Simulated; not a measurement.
Values are calculated unless marked as measured or tabulated.
Ionisation ladder of lawrencium, from Lr66+ to Lr87+. Each ion is in the ground configuration listed by NIST, and IE = E(next ion) - E(this ion). Level of theory: scalar-relativistic Kohn-Sham, BLYP, spin-polarised, spherical densities, finite nucleus; open shells are filled with parallel spins first (spin-orbit coupling, left out, can overturn this in heavy ions); Fermi nuclear charge, rms radius 5.95 fm (estimated from 0.836 A^(1/3) + 0.57 fm) (a radial shooting solver on a logarithmic mesh with Libxc functionals).

species      configuration  E (hartree)  IE, Delta-SCF (eV)  -e(HOMO) (eV)     HOMO  IE, NIST (eV)    kind  error (eV)
Lr66+             [Kr] 4d1  -33716.3547              4576.2         4535.8    4d up           4630  theory       -53.8
Lr67+                 [Kr]  -33548.1838              5133.4         5095.1       4p           4990  theory      +143.4
Lr68+    [Ar] 3d10 4s2 4p5  -33359.5341              5219.1         5181.0  4p down           5070  theory      +149.1
Lr69+    [Ar] 3d10 4s2 4p4  -33167.7375              5303.8         5266.1  4p down           5160  theory      +143.8
Lr70+    [Ar] 3d10 4s2 4p3  -32972.8265              5412.8         5373.4    4p up           5250  theory      +162.8
Lr71+    [Ar] 3d10 4s2 4p2  -32773.9080              5500.2         5461.0    4p up           5920  theory      -419.8
Lr72+    [Ar] 3d10 4s2 4p1  -32571.7779              5586.4         5547.9    4p up           6030  theory      -443.6
Lr73+        [Ar] 3d10 4s2  -32366.4824              6321.4         6281.4       4s           6290  theory       +31.4
Lr74+        [Ar] 3d10 4s1  -32134.1760              6423.0         6382.1    4s up           6390  theory       +33.0
Lr75+            [Ar] 3d10  -31898.1341             10061.6         9971.4       3d           9920  theory      +141.6
Lr76+             [Ar] 3d9  -31528.3758             10257.6        10166.9  3d down          10110  theory      +147.6
Lr77+             [Ar] 3d8  -31151.4147             10454.4        10363.3  3d down          10310  theory      +144.4
Lr78+             [Ar] 3d7  -30767.2209             10651.9        10560.5  3d down          10520  theory      +131.9
Lr79+             [Ar] 3d6  -30375.7718             10849.7        10758.2  3d down          10720  theory      +129.7
Lr80+             [Ar] 3d5  -29977.0544             11103.9        11009.2    3d up          10920  theory      +183.9
Lr81+             [Ar] 3d4  -29568.9946             11308.2        11213.1    3d up          11470  theory      -161.8
Lr82+             [Ar] 3d3  -29153.4254             11513.3        11417.8    3d up          11680  theory      -166.7
Lr83+             [Ar] 3d2  -28730.3188             11719.0        11623.2    3d up          11910  theory      -191.0
Lr84+             [Ar] 3d1  -28299.6545             11924.9        11829.0    3d up          12120  theory      -195.1
Lr85+                 [Ar]  -27861.4238             13169.9        13089.0       3p          12710  theory      +459.9
Lr86+         [Ne] 3s2 3p5  -27377.4378             13353.2        13272.6  3p down          12890  theory      +463.2
Lr87+         [Ne] 3s2 3p4  -26886.7171             13533.6        13454.2  3p down          13090  theory      +443.6

Reference values: NIST Atomic Spectra Database (exp. = measured, semi-emp. = semi-empirical, theory = theoretical value adopted there). The ionisation energy per charge of the ion left behind rises most, in proportion, at Lr75+ ([Ar] 3d10), from 85.640 to 132.39 eV. Open shells are spherical and high-spin; term and fine-structure splittings are not resolved. Spin-orbit splitting is averaged out at the scalar-relativistic level.

Timing: 23 timed runs behind this needed 0.1 to 0.19 s of wall time each (median 0.13 s), on one thread (processor not recorded).
